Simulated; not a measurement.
Computed with an electronic-structure code on PBE0-D4/def2-TZVP structures; ΔE is electronic, products minus reactants. CCSD(T)/CBS is the MP2 limit (def2-TZVPP, def2-QZVPP) plus CCSD(T) − MP2 in def2-TZVPP, frozen cores. This one scheme is used for every species. Functionals use def2-TZVPP. For Ge outer-core shells are correlated without core-valence functions, which leaves a few kJ/mol of doubt a bond. Scalar relativity is left out up to krypton. One conformer a species, not always the lowest.

Consider the cleavage of the Si–Ge bond: `F[SiH2][GeH2][SiH3]` + CH₃OH → `CO[SiH2]F` + `[SiH3][GeH3]`.

`F[SiH2][GeH2][SiH3]`:

Cartesian coordinates in Å:
```
F 2.102 1.566 -0.091
Si 0.910 1.473 0.983
Ge -0.929 0.331 -0.005
Si -0.241 -1.733 -0.967
H 1.423 0.727 2.161
H 0.565 2.859 1.392
H -1.973 0.073 1.100
H -1.590 1.221 -1.072
H 0.723 -1.476 -2.067
H 0.421 -2.566 0.072
H -1.411 -2.474 -1.506
```

CH₃OH:

Cartesian coordinates in Å:
```
C 0.320 -0.076 -0.137
O -1.035 -0.286 0.186
H 0.664 -0.963 -0.670
H 0.947 0.050 0.754
H 0.464 0.792 -0.792
H -1.359 0.483 0.658
```

`CO[SiH2]F`:

```xyz
9

C     0.651   -0.227    1.190
O     0.736   -0.065   -0.210
Si   -0.517    0.248   -1.192
F    -1.482   -1.019   -1.315
H     0.346   -1.247    1.442
H     1.637   -0.039    1.617
H    -0.063    0.475    1.636
H     0.046    0.529   -2.526
H    -1.352    1.344   -0.642
```

`[SiH3][GeH3]`:

Z-matrix (Å, degrees):
```
Si
Ge 1 2.378
H 1 1.487 2 110.1
H 1 1.487 2 110.1 3 -120.0
H 1 1.487 2 110.1 3 120.0
H 2 1.538 1 110.6 3 179.7
H 2 1.538 1 110.6 3 -60.3
H 2 1.538 1 110.6 3 59.7
```

**Question.** Is it downhill or uphill in electronic energy at CCSD(T)/CBS, and by how much? (Estimate.)

**Answer.** Computed: Downhill: ΔE = -24.0 kcal/mol.

**Question.** What do these levels give: r2SCAN-D4, ωB97X-V, SCS-MP2/def2-QZVPP, HF/CBS(def2), MP2/CBS(def2), CCSD/CBS(def2)? (Best estimate.)

**Answer.** Computed: r2SCAN-D4 -23.7, ωB97X-V -24.5, SCS-MP2/def2-QZVPP -26.3, HF/CBS(def2) -30.0, MP2/CBS(def2) -24.9, CCSD/CBS(def2) -24.5 kcal/mol.

Largest T1 diagnostic among the species: 0.012.

From PBE to PBE0 (25 % exact exchange), in def2-TZVPP and without D4, ΔE moves by −1.4 kcal/mol. In def2-TZVPP, CCSD(T) changes the Hartree–Fock value by +4.7 kcal/mol (the triples alone add +0.5 kcal/mol) and MP2 changes it by +3.8 kcal/mol.

Wall times of runs on species here (6 to 11 atoms): PBE0-D4/def2-TZVPP single point (4 runs), 0.8 to 3.1 s each on 2 to 4 threads; r2SCAN-D4/def2-TZVPP single point (4 runs), 1.4 to 6 s each on 2 to 4 threads; MP2/def2-QZVPP single point (3 runs), 5.5 to 22 s each on 2 to 4 threads; PBE0-D4/def2-TZVP relaxation (4 runs), 3.3 to 35 s each on 2 to 4 threads; CCSD(T)/def2-TZVPP single point (4 runs), 6.5 to 97 s each on 2 to 4 threads; CCSD(T)/def2-QZVPP single point, 87 s on 2 threads. The processor was Intel Xeon Platinum 8559C (where recorded). Some hosts were shared, and the program was a development build.
